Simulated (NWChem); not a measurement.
|  | SMILES | formula | geometry optimised at |
|---|---|---|---|
| A | O=C1OC[SiH2]1 | C2H4O2Si | PBE-D3(BJ)/def2-SVP |
| B | S[Si](Cl)(Cl)Cl | SiHSCl3 | PBE0/def2-SVP |
| C | [NH2][Al]([NH2])[Br] | AlN2H4Br | PBE0/def2-SVP |
| D | C1[SiH2][Si@H](C=1)Cl | C2H5ClSi2 | PBE0/def2-SVP |

Problem. Rank by dipole moment, lowest first, as NWChem gives it at PBE0/6-31G*. Flexible species stand in one conformer each, which need not be the lowest.

Solution. B (1.40 D), D (2.25 D), C (2.99 D), A (4.23 D)
